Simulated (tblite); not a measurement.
Compound: C₄H₁₁F₃OSi₂.
SMILES with atom numbers: `[CH3:1][C:2]([CH3:3])([O:4][SiH2:5][SiH3:6])[C:7]([F:8])([F:9])[F:10]` (hydrogens: H11, H12, H13 on C1; H14, H15, H16 on C3; H17, H18 on Si5; H19, H20, H21 on Si6)

Cartesian coordinates in Å at the GFN2-xTB level; atoms count from 1:
```xyz
21
C4H11F3OSi2 angstrom
C     -1.5124   -1.5927    0.0168
C     -0.9616   -0.1647    0.0703
C     -1.6847    0.7556   -0.9148
O      0.4001   -0.2131   -0.1999
Si     1.6379    0.8133    0.0951
Si     3.2794   -0.2892   -1.0656
C     -1.1819    0.3782    1.4895
F     -0.8203    1.6629    1.6158
F     -2.4737    0.3180    1.8536
F     -0.4948   -0.3057    2.4119
H     -2.5763   -1.6036    0.2370
H     -1.3425   -1.9953   -0.9776
H     -0.9876   -2.2151    0.7381
H     -1.2665    1.7580   -0.8618
H     -1.5456    0.3715   -1.9217
H     -2.7466    0.7966   -0.6858
H      1.2900    2.1629   -0.3787
H      1.8541    0.9704    1.5382
H      2.9924   -0.4913   -2.4913
H      4.5036    0.5140   -1.0085
H      3.6282   -1.6133   -0.5403
```

Computed with GFN2-xTB (tblite): harmonic, unscaled wavenumbers at the GFN2-xTB geometry, gas phase. Against measured fundamentals such values can be off by several per cent, at times by over 20. Modes of hydrogen on silicon can be 10 to 20 % off. One conformer, not necessarily the lowest.

Harmonic wavenumbers (cm⁻¹): 31.9, 42.5, 75.7, 77.6, 93.7, 132.7, 174.3, 203.6, 216.3, 230.8, 305.8, 318.7, 325.9, 397.3, 409.9, 445.2, 459.0, 490.7, 501.1, 515.6, 539.5, 571.4, 635.4, 693.6, 747.1, 781.9, 797.2, 802.4, 820.6, 858.1, 930.4, 957.8, 1006.7, 1046.5, 1079.4, 1086.2, 1110.2, 1206.4, 1210.1, 1246.8, 1390.7, 1406.3, 1462.0, 1474.1, 1477.5, 1489.9, 2154.0, 2205.4, 2219.8, 2231.1, 2243.8, 3041.3, 3043.4, 3043.7, 3049.0, 3050.1, 3056.1.

A = 1733, B = 560.9, C = 522.7 MHz; mass 188.030 u (most abundant isotopes); point group C1, symmetry number 1.

Problem. What is the zero-point energy?

Solution. Half the sum of the wavenumbers: 30807 cm⁻¹ = 368.54 kJ/mol.

Problem. What is S at 500 K and 1 bar for an ideal gas of classical rigid rotors and harmonic oscillators?

Solution. Translation 184.91, rotation 135.43, vibration 314.40: S = 634.7 J/(mol K).

Problem. And Cp and H(500 K) − H(0)?

Solution. Cp = 303.76 J/(mol K), of which vibrations give 270.50 (their classical limit is 57 R = 473.9); H(500 K) − H(0) = 93.28 kJ/mol without the zero-point energy, 76.65 from vibrations.

Problem. What must be added to the electronic energy to get the Gibbs energy at 500 K and 1 bar?

Solution. ZPE + [H(500 K) − H(0)] − T·S = 368.54 + 93.28 − 317.37 = 144.45 kJ/mol.

Problem. How do the functions run with temperature in this model?

Solution. 
```
 T (K)  S (J/(mol K))  Cp (J/(mol K))  H − H(0) (kJ/mol)  G − H(0) (kJ/mol)  ln q(vib)
    50          270.5            70.7               2.50             -11.02       1.20
   100          330.1           104.5               6.90             -26.11       3.32
298.15          499.3           221.2              39.68            -109.18      11.58
373.15          552.8           256.2              57.62            -148.66      14.56
   750          770.9           367.1             177.79            -400.41      28.06
  1000          882.4           407.0             274.92            -607.51      35.77
```

q(vib) and H(0) count from the zero-point level.

Problem. Which modes carry the vibrational entropy at 500 K?

Solution. 31.9 cm⁻¹: 28.17; 42.5 cm⁻¹: 25.79; 75.7 cm⁻¹: 21.00; 77.6 cm⁻¹: 20.80; 93.7 cm⁻¹: 19.24; 132.7 cm⁻¹: 16.37 J/(mol K); the other 51 give 183.03 together.

Hindered rotation and anharmonicity are outside this model. Other conformers, if any are populated, would add a mixing term that is left out. The structure is chiral; the term R ln 2 for an equal mix with its mirror image is left out.

Time and hardware: the GFN2-xTB harmonic vibrations run behind this (21 atoms in its input) took 0.95 s (wall time) on one thread of Arm Neoverse V2. The host was shared with other jobs.
